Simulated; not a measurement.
CHBBrNO, SMILES `N=C1OB1Br`, 6 atoms. Total charge 0; spin multiplicity 1. Correlated methods include outer-core shells of Br, which these sets cover unevenly. Scalar relativity is left out up to krypton. All runs use 2 threads of an Arm Neoverse V1 on a shared host. Correlated methods freeze the cores.

Task: Give the basis size and wall time and peak host memory of each of these runs. RKS PBE0-D4/def2-TZVP frequencies; RKS SPW92 (LDA)/def2-TZVPP energy; RKS ωB97M-V/def2-QZVPP energy; RKS PBE0-D4/def2-TZVP relaxation (9 steps); RHF-MP2/def2-QZVPP energy; RHF-CCSD(T)/def2-TZVPP energy; RKS PBE0-D4/def2-SVP energy; RKS BHLYP-D4/def2-TZVPP energy; RKS r2SCAN-D4/def2-TZVPP energy and forces; direct RPA on PBE orbitals/def2-TZVPP energy; RKS revPBE-D4/def2-TZVPP energy; RKS PBE0-D4/def2-QZVPP energy. (Estimate.)

Result: the program gave: Other jobs shared the machine, so times are rough.

```csv
level,job,functions,wall time,peak host memory (GiB)
RKS SPW92 (LDA)/def2-TZVPP,energy,186,1.4 s,0.2
RKS PBE0-D4/def2-SVP,energy,93,1.6 s,0.17
RKS revPBE-D4/def2-TZVPP,energy,186,2.5 s,0.2
RKS BHLYP-D4/def2-TZVPP,energy,186,3.9 s,0.44
direct RPA on PBE orbitals/def2-TZVPP,energy,186,6 s,0.34
RKS r2SCAN-D4/def2-TZVPP,energy and forces,186,6 s,0.22
RKS PBE0-D4/def2-QZVPP,energy,347,9.5 s,0.99
RHF-MP2/def2-QZVPP,energy,347,21 s,1.4
RKS ωB97M-V/def2-QZVPP,energy,347,24 s,1.2
RKS PBE0-D4/def2-TZVP,relaxation (9 steps),178,50 s,0.41
RHF-CCSD(T)/def2-TZVPP,energy,186,120 s,2.1
RKS PBE0-D4/def2-TZVP,frequencies,178,2.1 min,0.4
```
